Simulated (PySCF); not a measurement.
A series of related compounds: `C=Cc1oc(C)cp1`, C6H7OP; SMILES o1c(C)cpc1C(C)(C)C, C8H13OP; SMILES FC(c1pc(C#C)c(C)o1)(F)F, C7H4F3OP; `C(C1=PC=C(C)O1)(F)(F)F`, C5H4F3OP; `InChI=1S/C6H4F3O2P/c1-3-4(2-10)12-5(11-3)6(7,8)9/h2H,1H3`; SMILES Cc1cpc(C2CC2)o1, C7H9OP; SMILES Cc1cpc(C#N)o1, C5H4NOP; SMILES c1([SiH3])c(C)oc(C(F)(F)F)p1, C5H6F3OPSi; SMILES O(C)C1=C(C)OC(C(F)(F)F)=P1, C6H6F3O2P; `Cc1oc(OC)pc1`, C5H7O2P.

Theoretical values (PySCF 2.14): GFN2-xTB geometry, NMR shieldings at PBE0/pcSseg-1/GIAO. No solvent, non-relativistic, averaged over atoms made equivalent by symmetry, fast rotation or ring inversion, single conformer.

Referencing at the same level of theory: ³¹P against H3PO4.

Q: How does the ³¹P shift change along the series?

A: 
```json
{"compound": "C=Cc1oc(C)cp1", "change": "CF3 replaced by vinyl", "δ (ppm)": "131.5", "HOMO–LUMO gap (eV)": "4.45"}
{"compound": "Cc1cpc(C(C)(C)C)o1", "change": "CF3 replaced by tBu", "δ (ppm)": "117.8", "HOMO–LUMO gap (eV)": "5.66"}
{"compound": "C#Cc1pc(C(F)(F)F)oc1C", "change": "H replaced by ethynyl", "δ (ppm)": "184.0", "HOMO–LUMO gap (eV)": "5.36"}
{"compound": "Cc1cpc(C(F)(F)F)o1", "change": "base", "δ (ppm)": "158.3", "HOMO–LUMO gap (eV)": "5.61"}
{"compound": "Cc1oc(C(F)(F)F)pc1C=O", "change": "H replaced by CHO", "δ (ppm)": "172.3", "HOMO–LUMO gap (eV)": "5.61"}
{"compound": "Cc1cpc(C2CC2)o1", "change": "CF3 replaced by cPr", "δ (ppm)": "95.1", "HOMO–LUMO gap (eV)": "5.45"}
{"compound": "Cc1cpc(C#N)o1", "change": "CF3 replaced by CN", "δ (ppm)": "211.8", "HOMO–LUMO gap (eV)": "5.02"}
{"compound": "Cc1oc(C(F)(F)F)pc1[SiH3]", "change": "H replaced by SiH3", "δ (ppm)": "192.5", "HOMO–LUMO gap (eV)": "5.68"}
{"compound": "COc1pc(C(F)(F)F)oc1C", "change": "H replaced by OCH3", "δ (ppm)": "113.7", "HOMO–LUMO gap (eV)": "5.09"}
{"compound": "COc1oc(C)cp1", "change": "CF3 replaced by OCH3", "δ (ppm)": "6.1", "HOMO–LUMO gap (eV)": "5.81"}
```

Time and hardware: 10 timed runs behind this (PBE0/pcSseg-1 NMR shielding; inputs of 12 to 23 atoms) needed 30 s to 2.8 min of wall time each (median 62 s), on one thread of Arm Neoverse V1 or Intel Xeon at 2.5 GHz (where recorded). Some hosts were shared with other jobs, which can slow a run.
